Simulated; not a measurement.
# C2H6BCl: structure from calculated spectroscopic constants

These gas-phase data were calculated for one isomer of C2H6BCl at B3LYP-D3(BJ)/def2-SVP (harmonic, unscaled wavenumbers; equilibrium rotational constants with average atomic masses):

| Quantity | Value |
| --- | --- |
| rotational constants | 7.49, 4.347, 2.847 GHz |
| all wavenumbers above 1500 cm⁻¹ | 3136, 3136, 3083, 3083, 3009, 3007 |
| dipole moment | 1.68 D (PBE0/def2-TZVPD) |

Candidates:

(1) `CB(C)Cl`, a singlet
(2) `CCBCl`, a singlet

Task: Which structure fits?

Result: Candidate (1). No mode falls between 2350 and 2900 cm⁻¹, where the B–H stretch of (2) would stand.

The same quantities for all candidates:

```
     rotational constants (GHz)         wavenumbers above 1500 cm⁻¹  dipole (D)  E above the lowest, B3LYP-D3(BJ)/def2-SVP (kcal/mol)
(1)          7.49, 4.347, 2.847  3136, 3136, 3083, 3083, 3009, 3007        1.68                                                   0.0
(2)          12.28, 3.305, 2.69  3115, 3113, 3035, 3011, 2988, 2629        1.43                                                  13.8
```

Harmonic stretches to hydrogen usually lie a few per cent above observed fundamentals. Each candidate is one conformer. Programs: an electronic-structure code.

Cost: 6 timed runs behind this (inputs of 10 atoms) took 11 s to 2.4 min of wall time each (median 47 s), on one thread of Arm Neoverse V1. Launch command: `dft run input.yaml --threads 1 --pin off --max-ram 2610MiB --events-out events.jsonl --progress --plain --runs-dir runs`. The hosts were shared, so the times are rough. The program was a development build.
